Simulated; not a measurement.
The numbers below are computed, except where a source is named.
Charge is removed step by step from the 5f level of Fm3+, starting from [Rn] 5f11. Code: a radial shooting solver on a logarithmic mesh with Libxc functionals. Model: scalar-relativistic Kohn-Sham, PBE, spin-unpolarised, spherical densities, point nucleus.

removed (e) = 0: E - E(0) (eV) 0.000; eigenvalue (eV) -34.841; E minus straight line (eV) 0.000
removed (e) = 0.1: E - E(0) (eV) 3.569; eigenvalue (eV) -36.447; E minus straight line (eV) -0.743
removed (e) = 0.2: E - E(0) (eV) 7.300; eigenvalue (eV) -38.067; E minus straight line (eV) -1.325
removed (e) = 0.3: E - E(0) (eV) 11.193; eigenvalue (eV) -39.702; E minus straight line (eV) -1.744
removed (e) = 0.4: E - E(0) (eV) 15.251; eigenvalue (eV) -41.352; E minus straight line (eV) -1.998
removed (e) = 0.5: E - E(0) (eV) 19.474; eigenvalue (eV) -43.015; E minus straight line (eV) -2.087
removed (e) = 0.6: E - E(0) (eV) 23.864; eigenvalue (eV) -44.692; E minus straight line (eV) -2.009
removed (e) = 0.7: E - E(0) (eV) 28.423; eigenvalue (eV) -46.382; E minus straight line (eV) -1.763
removed (e) = 0.8: E - E(0) (eV) 33.151; eigenvalue (eV) -48.086; E minus straight line (eV) -1.347
removed (e) = 0.9: E - E(0) (eV) 38.051; eigenvalue (eV) -49.803; E minus straight line (eV) -0.760
removed (e) = 1: E - E(0) (eV) 43.123; eigenvalue (eV) -51.533; E minus straight line (eV) 0.000

Removing the whole electron costs 43.123 eV by Delta-SCF, against 34.841 eV from minus the eigenvalue at the starting occupation. Slater's transition state (half an electron removed) gives 43.015 eV. Integrating minus the eigenvalue over the occupation (Janak's theorem) gives 43.072 eV. In this scalar-relativistic scheme the density is built from large components alone, so the theorem holds only approximately. The mean slope of the eigenvalue, de/dn, is 16.7 eV per electron. Ionisation energy of Fm3+ in the NIST Atomic Spectra Database: 39.3 eV (semi-empirical).

Beside tabulated values, note that spin-unpolarised runs miss the spin-polarisation part of the exchange energy of open shells, and scalar-relativistic runs lack spin-orbit coupling.

Run times: 11 timed runs behind this needed 0.19 s of wall time each, on one thread (processor not recorded).
